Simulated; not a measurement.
Consider the ligand exchange at the Si–Se bond: `C=N[SiH2][SeH]` + HCl → `C=N[SiH2]Cl` + H₂Se.

Program: an electronic-structure code. Geometries: PBE0-D4/def2-TZVP. ΔE: electronic, gas phase. CCSD(T)/CBS is the MP2 limit (def2-TZVPP, def2-QZVPP) plus CCSD(T) − MP2 in def2-TZVPP, frozen cores. This one scheme is used for every species. Functionals use def2-TZVPP. For Se outer-core shells are correlated without core-valence functions, which leaves a few kJ/mol of doubt a bond. Scalar relativity is left out up to krypton. One conformer a species, not always the lowest.

Q: Is it downhill or uphill in electronic energy at CCSD(T)/CBS, and by how much? (An estimate is asked.)

A: The calculation gave: Downhill: ΔE = -35.1 kJ/mol.

Q: What do these levels give: BLYP-D4, r2SCAN-D4, ωB97M-V, BLYP, r2SCAN0, LC-ωPBE, HF/def2-SVP, MP2/def2-SVP, CCSD(T)/def2-SVP, CCSD/def2-TZVPP, CCSD(T)/def2-TZVPP, MP2/def2-QZVPP? (Estimate.)

A: Computed: BLYP-D4 -37.2, r2SCAN-D4 -37.9, ωB97M-V -40.2, BLYP -41.7, r2SCAN0 -38.7, LC-ωPBE -38.9, HF/def2-SVP -51.8, MP2/def2-SVP -37.9, CCSD(T)/def2-SVP -39.6, CCSD/def2-TZVPP -37.7, CCSD(T)/def2-TZVPP -35.7, MP2/def2-QZVPP -35.0 kJ/mol.

Largest T1 diagnostic among the species: 0.012.

From BLYP to BHLYP (50 % exact exchange), in def2-TZVPP and without D4, ΔE moves by −3.5 kJ/mol. In def2-TZVPP, CCSD(T) changes the Hartree–Fock value by +14.2 kJ/mol (the triples alone add +2.0 kJ/mol) and MP2 changes it by +14.9 kJ/mol. At CCSD(T), def2-SVP lies −4.5 kJ/mol from the extrapolated value and def2-TZVPP −0.6 kJ/mol.

Wall-clock times of runs on species here (2 to 9 atoms): BLYP-D4/def2-TZVPP single point (4 runs), 0.2 to 2.4 s each; r2SCAN-D4/def2-TZVPP single point (4 runs), 0.6 to 6 s each; wB97M-V/def2-TZVPP single point (4 runs), 0.8 to 14 s each; PBE0-D4/def2-TZVP vibrational analysis (4 runs), 1.5 s to 2 min each. They ran on 2 to 4 threads of AMD EPYC 7R13 or Arm Neoverse V1 (where recorded). Some hosts were shared with other jobs. The program was a development build.
